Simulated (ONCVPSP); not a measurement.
Building the ONCV potential for nickel (Ni) (PBE, scalar-relativistic).

- Element: Ni
- Generator: ONCVPSP 4.0.1
- Type: optimised norm-conserving Vanderbilt (ONCV)
- Functional: PBE
- Relativity: scalar-relativistic
- Frozen core: [Ne] 3s2
- Valence charge: 16
- Reference configuration: 3p6 3d8 4s2
- Partial waves: 4s: rc 1.60 bohr, ncon 4, nbas 7, qcut 4.5 1/bohr, 3 projectors, debl 1.7 Ha; 3p: rc 1.10 bohr, ncon 4, nbas 9, qcut 10.4 1/bohr, 2 projectors, debl 0.9 Ha; 3d: rc 1.10 bohr, ncon 5, nbas 10, qcut 12.6 1/bohr, local
- Local potential: the d channel
- Core correction: polynomial model core, fcfact 0.65

Is a potential produced?

No. ONCVPSP 4.0.1 stopped with "optimize: ERROR ps0norm > uunorm, code will stop": the continuity conditions at rc already need more norm inside rc than the all-electron wave has, so norm conservation cannot be met. It happened in the s channel.

The ONCVPSP run behind this lasted 0.22 s of wall time on one thread (processor not recorded).
